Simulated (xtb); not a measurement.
CClF2NOSi, SMILES O=C=N[Si](F)(F)Cl. All values are semi-empirical tight-binding results from xtb (GFN2-xTB unless named), good for trends rather than for accurate numbers. Coordinates come from a GFN2-xTB optimisation. The values are those of a single conformer.

```
Property                                       Result
--------------------------------------  -------------
orbital gap                                   6.17 eV
dipole moment                                  1.22 D
zero-point energy                       13.2 kcal/mol
G − E(el) at 298.15 K (modified RRHO)   -8.3 kcal/mol
static polarisability (D4 model)           71.9 bohr³
solvation energy, GFN2-xTB/ALPB(water)   1.7 kcal/mol
solvation energy, GFN2-xTB/ALPB(thf)    -2.8 kcal/mol
```
